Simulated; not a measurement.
Reactions of `C[As](C)[SiH3]`.

Program: an electronic-structure code. Geometries: PBE0-D4/def2-TZVP. ΔE: electronic, gas phase. CCSD(T)/CBS is the MP2 limit (def2-TZVPP, def2-QZVPP) plus CCSD(T) − MP2 in def2-TZVPP, frozen cores. This one scheme is used for every species. Functionals use def2-TZVPP. Triplets are unrestricted, without spin–orbit coupling. Elements past krypton have def2 core potentials. For As, Ga, Ge, In, Se outer-core shells are correlated without core-valence functions, which leaves a few kJ/mol of doubt a bond. Scalar relativity is left out up to krypton. Each species was taken in one conformer, which may not be the lowest. Close contacts that the SMILES don't draw, and that count in the energies: H···B 1.36 Å in `B[As](C)[SiH3]`.

```tsv
reaction	PBE-D4 (kcal/mol)
`C[As](C)[SiH3]` + `C[O][In]([OH])[OH]` → `C[O][In]([OH])[O][SiH3]` + `C[AsH]C`	-12.4
`C[As](C)[SiH3]` + `[CH3][Ge][OH]` → `[CH3][Ge][O][SiH3]` + `C[AsH]C`	-11.8
`C[As](C)[SiH3]` + BH₃ → `B[As](C)[SiH3]` + CH₄	-27.5
`C[As](C)[SiH3]` + H₂ → `C[AsH]C` + SiH₄	3.8
`C[As](C)[SiH3]` + `O[Si](O)(Cl)Cl` → `CO[Si](O)(Cl)Cl` + `C[AsH][SiH3]`	15.3
`C[As](C)[SiH3]` → `C[AsH][SiH3]` + `[CH2]` (triplet)	109.0
`C[As](C)[SiH3]` + H₂ → `C[AsH][SiH3]` + CH₄	-12.4
`C[As](C)[SiH3]` + `C#CSC` → `C#CS[SiH3]` + trimethylarsine	-10.0
`C[As](C)[SiH3]` + `[BH2][GaH][CH3]` → `[BH2][GaH][SiH3]` + trimethylarsine	2.6
`C[As](C)[SiH3]` + `O=C(O)[SeH]` → `O=C([SeH])O[SiH3]` + `C[AsH]C`	-7.8
```

Problem. Give the CCSD(T)/CBS values in the same order. (An estimate is asked.)

Solution. Computed: -17.9, -16.9, -19.9, 1.9, 16.1, 107.8, -12.5, -12.7, 3.7, -12.6 kcal/mol.

Largest T1 diagnostic: 0.017, for `C[O][In]([OH])[OH]`.

Wall-clock times of runs on species here (2 to 13 atoms): PBE-D4/def2-TZVPP single point (22 runs), 0.1 to 9 s each on 2 to 4 threads, plus one NVIDIA H100 GPU for one of the runs; PBE0-D4/def2-TZVP vibrational analysis (17 runs), 0.15 s to 7.9 min each on 2 to 4 threads. They ran on various AMD EPYC, Arm Neoverse and Intel Xeon processors (where recorded). Some hosts and some GPUs were shared, and the program was a development build.
